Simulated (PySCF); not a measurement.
## Indirect couplings

Molfile (atoms numbered from 1):
```
C6H4BrNO2
     RDKit          3D

 14 14  0  0  0  0  0  0  0  0999 V2000
    3.0230    1.0462    0.4674 O   0  0  0  0  0  0  0  0  0  0  0  0
    2.3836    0.0277    0.3362 N   0  0  0  0  0  0  0  0  0  0  0  0
    2.8392   -1.0927    0.3485 O   0  0  0  0  0  0  0  0  0  0  0  0
    0.9301    0.1648    0.1441 C   0  0  0  0  0  0  0  0  0  0  0  0
    0.3707    1.4370    0.1334 C   0  0  0  0  0  0  0  0  0  0  0  0
   -1.0050    1.5483   -0.0459 C   0  0  0  0  0  0  0  0  0  0  0  0
   -1.7942    0.4109   -0.2093 C   0  0  0  0  0  0  0  0  0  0  0  0
   -1.1980   -0.8519   -0.1937 C   0  0  0  0  0  0  0  0  0  0  0  0
   -2.2633   -2.3877   -0.4144 Br  0  0  0  0  0  0  0  0  0  0  0  0
    0.1754   -0.9916   -0.0172 C   0  0  0  0  0  0  0  0  0  0  0  0
    1.0166    2.3050    0.2626 H   0  0  0  0  0  0  0  0  0  0  0  0
   -1.4734    2.5346   -0.0595 H   0  0  0  0  0  0  0  0  0  0  0  0
   -2.8729    0.4987   -0.3493 H   0  0  0  0  0  0  0  0  0  0  0  0
    0.6665   -1.9639    0.0007 H   0  0  0  0  0  0  0  0  0  0  0  0
  1  2  2  0
  2  3  1  0
  2  4  1  0
  4  5  2  0
  5  6  1  0
  6  7  2  0
  7  8  1  0
  8  9  1  0
  8 10  2  0
 10  4  1  0
  5 11  1  0
  6 12  1  0
  7 13  1  0
 10 14  1  0
M  CHG  2   2   1   3  -1
M  END
```

Indirect spin–spin couplings were computed at B3LYP/pcJ-1 (pcSseg-1 on Br) (without the spin–dipole term) (PySCF) on a PBE0-D3(BJ)/def2-SVP structure, for the isolated molecule, without vibrational or relativistic corrections. Couplings are averaged over pairs made equivalent by symmetry, fast rotation or ring inversion, so a value needn't be that of the named pair in this geometry, while other rotamers aren't included; one pair stands for each set, and the list holds a selection of those of at least 1.5 Hz over up to four bonds, among pairs with at least one H atom (others weren't computed).

Isotopes: $^{13}$C, $^{1}$H, $^{15}$N.

```tsv
pair	bonds	J (Hz)
C5, H11	1	180.2
C6, H12	1	?
C7, H13	1	176.1
C10, H14	1	183.6
C4, H11	2	-3.4
C4, H14	2	-4.1
C5, H12	2	?
C7, H12	2	?
C8, H13	2	?
C8, H14	2	-3.5
N2, H11	3	-1.9
N2, H14	3	-2.0
C4, H12	3	?
C5, H13	3	8.4
C5, H14	3	4.8
C7, H11	3	8.7
C7, H14	3	6.2
C8, H12	3	12.4
C10, H11	3	?
C10, H13	3	6.1
H11, H12	3	9.3
H12, H13	3	9.2
C4, H13	4	-1.7
C8, H11	4	-1.5
H11, H14	4	?
H13, H14	4	?
```

**Question.** Estimate the withheld couplings, with signs.

**Answer.** 
- $^{1}J$(C6,H12) = 173.5 Hz (bond length 1.092 Å, sp2 carbon)
- $^{2}J$(C5,H12) = 2.2 Hz (angle at C6 120°)
- $^{2}J$(C7,H12) = 2.4 Hz (angle at C6 120°)
- $^{2}J$(C8,H13) = -2.6 Hz (angle at C7 120°)
- $^{3}J$(C4,H12) = 10.4 Hz (dihedral angle 180°)
- $^{3}J$(C10,H11) = 5.0 Hz (dihedral angle 180°)
- $^{4}J$(H11,H14) = 2.0 Hz
- $^{4}J$(H13,H14) = 1.8 Hz

Relativistic effects of the heavier atoms present are left out.

Timing: the PySCF run behind this (14 atoms in its input) took 49 s of wall time on one thread of Intel Xeon 6975P-C, with a peak memory of 1.6 GiB. The host was shared with other jobs.
